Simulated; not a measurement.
Results of a calculation; reference values are marked as such.
Q: Species: the lawrencium ion Lr2+. Configuration: [Rn] 5f14 7s1. Level of theory: scalar-relativistic Kohn-Sham, PBE, spin-unpolarised, spherical densities, point nucleus (a radial shooting solver on a logarithmic mesh with Libxc functionals). Some entries of the table are withheld. Estimate them.

orbital  occ.  eigenvalue (eV)  r(max) (bohr)  <1/r> (bohr^-1)
1s          2        -154367.6            (1)            154.8
2s          2        -30216.50        0.04001            36.47
2p          6        -23843.23            (2)            27.99
3s          2        -7903.783         0.1145            13.22
3p          6        -6181.308         0.1206            10.90
3d         10        -4963.155            (3)            9.951
4s          2        -2152.459         0.2538            5.788
4p          6        -1593.844         0.2777            4.888
4d         10              (4)         0.2801            4.401
4f         14        -669.0990         0.2385            4.059
5s          2        -516.1895            (5)            2.694
5p          6        -335.7960         0.5789            2.259
5d         10        -174.5168         0.6430            1.903
6s          2         -87.6121          1.069            1.142
6p          6         -46.1712          1.314           0.8642
5f         14         -28.2230         0.7625            1.349
7s          1         -18.2775          2.659           0.4199

A: 
(1) 1s r(max) (bohr): 0.006451
(2) 2p r(max) (bohr): 0.03566
(3) 3d r(max) (bohr): 0.09921
(4) 4d eigenvalue (eV): -1129.502
(5) 5s r(max) (bohr): 0.5133

The run behind this needed 0.2 s on one thread (processor not recorded).
